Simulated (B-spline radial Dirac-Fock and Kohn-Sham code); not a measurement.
# Ionisation of each subshell: Fr¹⁰⁺

System: Fr¹⁰⁺, 1s2 2s2 2p6 3s2 3p6 3d10 4s2 4p6 4d10 4f14 5s2 5p6 5d9; nuclear rms radius 5.6951 fm (A = 223).

The run's input, task.json:

```json
{"items": [{
  "Z": 87,
  "q": 10,
  "cfg": [[1, 0, 2], [2, 0, 2], [2, 1, 6], [3, 0, 2], [3, 1, 6], [3, 2, 10], [4, 0, 2], [4, 1, 6], [4, 2, 10], [4, 3, 14], [5, 0, 2], [5, 1, 6], [5, 2, 9]],
  "A": 223,
  "rrms": 5.6951,
  "do": ["binding"]
}]}
```

Launch: `python xray_run.py task.json out`

Calculated with an atomic code on a B-spline grid, using ΔSCF Dirac-Fock with Breit, self-energy and vacuum polarisation, finite nucleus, configuration average. Correlation energy is missing from these numbers. Energies are counted from the vacuum level. Subshells whose hole state is unreliable or did not converge are left out.

All terms are in eV, carry their sign (relaxation lowers the binding energy) and add up to the binding energy; ⟨r⟩ is the mean radius of the orbital in the initial state.

```tsv
subshell	−ε (Koopmans)	relaxation	Breit	QED	binding energy	⟨r⟩ (bohr)
K	101983.4	-94.79	-395.28	-210.13	101283.2	0.015
L1	18933.6	-55.00	-47.60	-33.55	18797.4	0.061
L2	18198.9	-60.40	-78.76	-1.78	18058.0	0.050
L3	15285.8	-55.34	-43.85	-4.10	15182.5	0.060
M1	4856.3	-29.01	-9.16	-7.89	4810.2	0.160
M2	4524.7	-30.44	-15.57	-0.65	4478.0	0.151
M3	3856.0	-27.66	-8.04	-1.08	3819.2	0.168
M4	3325.2	-31.10	-6.84	0.56	3287.8	0.145
N1	1325.5	-10.72	-2.02	-2.05	1310.7	0.350
N2	1177.9	-10.79	-3.52	-0.13	1163.4	0.350
N3	1006.4	-9.34	-1.56	-0.24	995.2	0.383
N4	767.7	-9.43	-1.07	0.15	757.3	0.384
N6	421.9	-9.48	0.06	0.13	412.6	0.392
N7	414.1	-9.25	0.30	0.10	405.2	0.398
O1	388.3	-2.05	-0.43	-0.47	385.4	0.752
O2	331.4	-1.88	-0.71	-0.02	328.7	0.787
O3	293.6	-1.48	-0.27	-0.05	291.8	0.857
O4,5	204.1	-1.08	-0.07	0.02	203.0	0.991
```

For the deepest level, K (1s), the Breit terms make up -0.390 % of the binding energy, QED -0.207 % and orbital relaxation -0.094 %.

Going to the tabulated ground configuration of the next ion removes an electron from O4,5 (5d), computed at 203.0 eV. NIST lists 200 ± 2.4 eV as the ionisation energy of this species (theoretical), -2.95 eV from the computed value. Where a p, d or f shell is open in either ion the computed value averages over both j values and all terms, while the table refers to the lowest levels; that difference holds spin-orbit splitting (largest in heavy or highly charged ions), term energies where several electrons share open shells, and correlation, and it can reach 10 % or more.
